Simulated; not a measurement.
C₂H₃CuO⁺, that is Cu(CO)Me with one electron fewer. Charge 1, multiplicity 2. Geometry PBE-D4/def2-SVP, that of the neutral singlet.

```xyz
7

Cu    0.014   -0.194   -0.554
C     0.023   -0.868   -2.246
O     0.019   -1.315   -3.304
C    -0.010    0.486    1.240
H    -0.794   -0.009    1.853
H    -0.214    1.578    1.260
H     0.963    0.321    1.751
```

Q: Estimate the α-spin orbital energies around the gap (eV) with PBE-D4/def2-TZVP, r2SCAN-D4/def2-TZVP, PBE0-D4/def2-TZVP.

A: 
```json
{"orbital": "HOMO−5", "PBE-D4/def2-TZVP": "-14.71", "r2SCAN-D4/def2-TZVP": "-15.06", "PBE0-D4/def2-TZVP": "-16.34"}
{"orbital": "HOMO−4", "PBE-D4/def2-TZVP": "-14.20", "r2SCAN-D4/def2-TZVP": "-14.36", "PBE0-D4/def2-TZVP": "-16.09"}
{"orbital": "HOMO−3", "PBE-D4/def2-TZVP": "-14.20", "r2SCAN-D4/def2-TZVP": "-14.35", "PBE0-D4/def2-TZVP": "-16.09"}
{"orbital": "HOMO−2", "PBE-D4/def2-TZVP": "-14.04", "r2SCAN-D4/def2-TZVP": "-14.20", "PBE0-D4/def2-TZVP": "-15.92"}
{"orbital": "HOMO−1", "PBE-D4/def2-TZVP": "-14.03", "r2SCAN-D4/def2-TZVP": "-14.19", "PBE0-D4/def2-TZVP": "-15.92"}
{"orbital": "HOMO", "PBE-D4/def2-TZVP": "-13.19", "r2SCAN-D4/def2-TZVP": "-13.42", "PBE0-D4/def2-TZVP": "-14.51"}
{"orbital": "LUMO", "PBE-D4/def2-TZVP": "-8.79", "r2SCAN-D4/def2-TZVP": "-8.57", "PBE0-D4/def2-TZVP": "-7.65"}
{"orbital": "LUMO+1", "PBE-D4/def2-TZVP": "-8.79", "r2SCAN-D4/def2-TZVP": "-8.57", "PBE0-D4/def2-TZVP": "-7.65"}
{"orbital": "LUMO+2", "PBE-D4/def2-TZVP": "-5.54", "r2SCAN-D4/def2-TZVP": "-5.14", "PBE0-D4/def2-TZVP": "-4.61"}
{"orbital": "LUMO+3", "PBE-D4/def2-TZVP": "-4.22", "r2SCAN-D4/def2-TZVP": "-3.79", "PBE0-D4/def2-TZVP": "-2.99"}
{"orbital": "LUMO+4", "PBE-D4/def2-TZVP": "-4.22", "r2SCAN-D4/def2-TZVP": "-3.79", "PBE0-D4/def2-TZVP": "-2.98"}
{"orbital": "LUMO+5", "PBE-D4/def2-TZVP": "-3.34", "r2SCAN-D4/def2-TZVP": "-2.64", "PBE0-D4/def2-TZVP": "-2.48"}
{"orbital": "β HOMO", "PBE-D4/def2-TZVP": "-13.84", "r2SCAN-D4/def2-TZVP": "-13.97", "PBE0-D4/def2-TZVP": "-15.16"}
{"orbital": "β LUMO", "PBE-D4/def2-TZVP": "-12.18", "r2SCAN-D4/def2-TZVP": "-11.80", "PBE0-D4/def2-TZVP": "-10.79"}
```

Wall time of the runs with 7 atoms in the input: PBE-D4/def2-TZVP single point, 2 s; PBE0-D4/def2-TZVP single point, 2.7 s; r2SCAN-D4/def2-TZVP single point, 4.2 s. They ran on 4 threads of Arm Neoverse V1. Launch command: `dft run in.yaml --threads 4 --pin off --events-out ev --progress --plain --max-ram 3916MiB`. Each time covers all that its run computed. The hosts were shared with other jobs. The program was a development build.
